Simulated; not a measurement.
`FC[S][AlH2]` + `C#CC#CC` → `C#CC#[C][AlH2]` + `CSCF` at 500 K and 1 bar (formal exchange of groups at the Al–S bond).

Isolated molecules relaxed with PBE0-D4/def2-TZVP; ΔE leaves out vibrations. CBS: MP2 limit from def2 TZ/QZ plus the TZ coupled-cluster correction, frozen cores. Each species was taken in one conformer, which may not be the lowest. Close contacts that the SMILES don't draw, and that count in the energies: Al···F 2.00 Å in `FC[S][AlH2]`.

```csv
species,CCSD(T)/CBS energy (Eh),H − E (kJ/mol),S (J/(mol·K))
`FC[S][AlH2]`,-780.05455,158.8,372.6
`C#CC#CC`,-192.54249,211.8,346.4
`C#CC#[C][AlH2]`,-395.89805,152.9,378.5
`CSCF`,-576.66859,216.8,357.4
```

H − E and S are ideal-gas, rigid-rotor, harmonic terms from PBE0-D4/def2-TZVP, for one conformer and one mirror image of each species. 1 Eh = 2625.50 kJ/mol, R = 8.31446 J/(mol·K).

**Question.** By hand: ΔE, ΔH, ΔS and ΔG.

**Answer.** ΔE = (-395.89805) + (-576.66859) − (-780.05455) − (-192.54249) = 0.03040 Eh = 79.8 kJ/mol. Δ(H − E) = 152.9 + 216.8 − 158.8 − 211.8 = -0.9, so ΔH = 78.9 kJ/mol. ΔS = 378.5 + 357.4 − 372.6 − 346.4 = 16.9 J/(mol·K). ΔG = 78.9 − 500 × (16.9)/1000 = 70.5 kJ/mol.

**Question.** By hand: the equilibrium constant, and the temperature at which ΔG would vanish if ΔH and ΔS stayed fixed.

**Answer.** log₁₀ K = −ΔG/(RT ln 10) = -7.4. ΔG = 0 at ΔH/ΔS = 4669 K, far beyond where these terms or the molecules hold.

ΔH outweighs TΔS. A doubt of 5 kJ/mol in ΔE shifts log₁₀ K by 0.5 here. Other conformers and mirror images would add mixing entropy, several J/(mol·K) or more a flexible species. Modes under 60 cm⁻¹, often nearly free rotors, make the harmonic entropy too high. These are equilibria of isolated gas molecules and say nothing of rates. Largest T1 diagnostic: 0.014 (customary marks: 0.02 for closed shells, 0.045 for open ones).

Wall-clock times of runs on species here (8 to 9 atoms): PBE0-D4/def2-TZVP relaxation (4 runs), 13 to 31 s each; PBE0-D4/def2-TZVP vibrational analysis (4 runs), 44 s to 3.7 min each. They ran on 2 threads of various AMD EPYC, Arm Neoverse and Intel Xeon processors. The hosts were shared, and the program was a development build.
